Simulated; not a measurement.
Species: La3+. Configuration: [Kr] 4d10 5s2 5p4 4f2 (not the ground configuration).

All-electron calculation, Dirac Kohn-Sham, exchange-only PBE, spin-unpolarised, spherical densities, finite nucleus; open shells fill j = l - 1/2 first; Fermi nuclear charge, rms radius 4.855 fm. Program: a radial shooting solver on a logarithmic mesh with Libxc functionals.

Energy parts (eV):
part                  energy
total             -231064.39
kinetic            247332.93
electron-nucleus  -561482.60
Hartree             88544.76
exchange            -5459.49

Orbitals (lengths in bohr, moments of r in powers of bohr; <r^-3> diverges for s and p1/2):
orbital  occ.  eigenvalue (eV)   <1/r>      <r^4>  <r^-3>  small-component weight
1s1/2       2        -38732.61   62.01  1.918e-06       -                4.44e-02
2s1/2       2        -6175.036   14.59  0.0003176       -                9.62e-03
2p1/2       2        -5825.201   14.57  0.0002003       -                9.65e-03
2p3/2       4        -5411.913   13.25  0.0002478    6684                9.09e-03
3s1/2       2        -1329.297   5.255    0.01307       -                2.93e-03
3p1/2       2        -1181.725   5.168    0.01222       -                2.87e-03
3p3/2       4        -1101.133   4.839    0.01436    1337                2.72e-03
3d3/2       4        -842.6095   4.703    0.01112   218.4                2.60e-03
3d5/2       6        -825.3483   4.619    0.01169   199.3                2.55e-03
4s1/2       2        -278.4712   2.162     0.3465       -                8.87e-04
4p1/2       2        -224.3445   2.056     0.4123       -                8.21e-04
4p3/2       4        -207.4252   1.948     0.4837   281.4                7.71e-04
4d3/2       4        -118.9201   1.720     0.7902   37.40                6.25e-04
4d5/2       6        -116.0255   1.693     0.8326   33.80                6.11e-04
5s1/2       2         -57.4126  0.8381      11.42       -                1.91e-04
5p1/2       2         -43.0090  0.7411      18.62       -                1.53e-04
5p3/2       2         -40.5888  0.7061      21.93   40.14                1.42e-04
5d3/2       0         -21.6703  0.5040      84.08   3.234                7.56e-05
5d5/2       0         -21.4229  0.4977      87.76   2.927                7.41e-05
4f5/2       2         -20.3936   1.046      14.41   3.067                2.62e-04
4f7/2       0         -20.1695   1.035      15.09   2.975                2.58e-04
6s1/2       0         -19.7200  0.3618      272.2       -                4.68e-05

The highest occupied level is 4f5/2 at -20.394 eV. The configuration is held as typed, so some empty levels lie below it. The density falls to 0.001 e/bohr^3 at r = 3.59 bohr. The electron density at the nucleus is 3.517e+05 e/bohr^3.

The calculation behind this took 0.14 s of wall time on one thread (processor not recorded).
